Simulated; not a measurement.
The numbers below are computed, except where a source is named.
Fm LXIV, configuration [Kr] 4d1.

Code: a radial shooting solver on a logarithmic mesh with Libxc functionals. Model: non-relativistic Kohn-Sham, TPSS, spin-polarised, spherical densities, point nucleus; open shells are filled with parallel spins first (spin-orbit coupling, left out, can overturn this in heavy ions); meta-GGA in the generalised Kohn-Sham scheme; relativity is left out, which matters for an element this heavy.

Energy parts (hartree):
part                       energy
total                 -27970.8140
kinetic                27968.6679
electron-nucleus      -60421.0586
Hartree                 4824.9139
exchange-correlation    -343.3372

Orbitals (lengths in bohr, moments of r in powers of bohr; r(max) is where P^2 peaks; r(90%) holds 90 % of the orbital's charge):
orbital,occ.,eigenvalue (hartree),r(max),<r^4>,r(90%),<1/r>
1s down,1,-4530.366,0.01004,2.339e-07,0.0268,99.45
1s up,1,-4530.365,0.01004,2.339e-07,0.0268,99.45
2s up,1,-912.1977,0.05413,0.00003584,0.0963,23.70
2s down,1,-912.1232,0.05413,0.00003584,0.0963,23.70
2p up,3,-889.3604,0.04186,0.00002211,0.0854,23.74
2p down,3,-889.3048,0.04186,0.00002211,0.0854,23.74
3s up,1,-331.3654,0.1441,0.001032,0.222,9.603
3s down,1,-331.3345,0.1441,0.001031,0.222,9.605
3p up,3,-320.5483,0.1347,0.0008805,0.214,9.559
3p down,3,-320.5144,0.1347,0.0008797,0.214,9.560
3d up,5,-300.8995,0.1045,0.0005417,0.191,9.485
3d down,5,-300.8388,0.1045,0.0005414,0.191,9.485
4s up,1,-165.1861,0.2929,0.01282,0.413,4.943
4s down,1,-165.0088,0.2929,0.01284,0.413,4.939
4p up,3,-160.1460,0.2870,0.01227,0.409,4.896
4p down,3,-159.9642,0.2870,0.01229,0.409,4.893
4d up,1,-151.3116,0.2694,0.01063,0.397,4.806
4d down,0,-151.1229,0.2695,0.01065,0.397,4.805

The highest occupied level is 4d up at -4117.4 eV. The spin density at the nucleus is -2.256 e/bohr^3 (1s -0.044, 2s -3.497, 3s -3.468, 4s 4.753). For comparison, the ionisation energy in NIST's Atomic Spectra Database is 4245 eV (theoretical). In exact Kohn-Sham theory the highest level is minus the ionisation energy, but local and semilocal functionals leave it too shallow, through self-interaction and a potential that decays too fast; potentials with the right tail come closer. Virial ratio -V/T = 2.00008. The electron density at the nucleus is 7.249e+05 e/bohr^3. The density falls to 0.001 e/bohr^3 at r = 0.76 bohr. Summed over all electrons, <r^2> = 1.251 bohr^2, which gives a Langevin (diamagnetic) susceptibility term of -0.991 x 10^-6 cm^3/mol. Spin moment in Bohr magnetons: 1.

Cost: the run behind this took 0.14 s on one thread (processor not recorded).
